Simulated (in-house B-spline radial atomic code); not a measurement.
Spin-orbit splittings of orbital energies (j = l + 1/2 less j = l - 1/2) and ratios of mean radii (lower j over upper j) along the 108-electron series, configuration [Rn] 5f14 6d6 7s2. Computed with a B-spline radial code for spherical atoms: Dirac-Hartree-Fock, average of the configuration, finite nuclei.

For ions that NIST doesn't list, the configuration is carried over from the isoelectronic series.

```
  ion    Z  splitting of 6p (eV)  radius ratio of 6p  splitting of 5p (eV)  radius ratio of 5p  splitting of 5d (eV)  radius ratio of 5d
   Hs  108                32.986              0.8181                165.94               0.861                24.616             0.96002
  Mt+  109                36.224             0.81929                177.02             0.85815                26.124             0.95968
 Ds2+  110                39.811             0.82062                 188.8             0.85523                27.708             0.95933
 Rg3+  111                     ?                   ?                     ?                   ?                     ?                   ?
 Cn4+  112                     ?                   ?                     ?                   ?                     ?                   ?
 Fl6+  114                57.683              0.8227                243.74              0.8428                34.846             0.95789
 Mc7+  115                63.094             0.82227                259.69             0.83948                36.842             0.95751
 Lv8+  116                     ?                   ?                     ?                   ?                     ?                   ?
 Ts9+  117                75.181             0.82042                294.63             0.83255                41.105             0.95673
Og10+  118                81.909             0.81904                313.77             0.82892                43.377             0.95633
```

Question: Fill in the row of Rg3+.

Answer: splitting of 6p (eV): 43.744; radius ratio of 6p: 0.82171; splitting of 5p (eV): 201.32; radius ratio of 5p: 0.85224; splitting of 5d (eV): 29.37; radius ratio of 5d: 0.95898.

Question: Fill in the row of Cn4+.

Answer: splitting of 6p (eV): 48.025; radius ratio of 6p: 0.82243; splitting of 5p (eV): 214.62; radius ratio of 5p: 0.84917; splitting of 5d (eV): 31.112; radius ratio of 5d: 0.95862.

Question: Fill in the row of Lv8+.

Answer: splitting of 6p (eV): 68.918; radius ratio of 6p: 0.8215; splitting of 5p (eV): 276.62; radius ratio of 5p: 0.83606; splitting of 5d (eV): 38.928; radius ratio of 5d: 0.95713.

Question: With what power of Z does the column «splitting of 5d (eV)» change over this range?

Answer: A fit of the logarithm of its size against log Z from Z = 108 to 118 has slope 6.40. An unscreened hydrogenic electron would give 4 at low Z; screening makes the apparent power larger near the neutral end, and relativity raises it again at high Z.

Run times: 10 timed runs behind this took 1.3 to 2.1 s of wall time each (median 1.9 s), on one thread (processor not recorded).
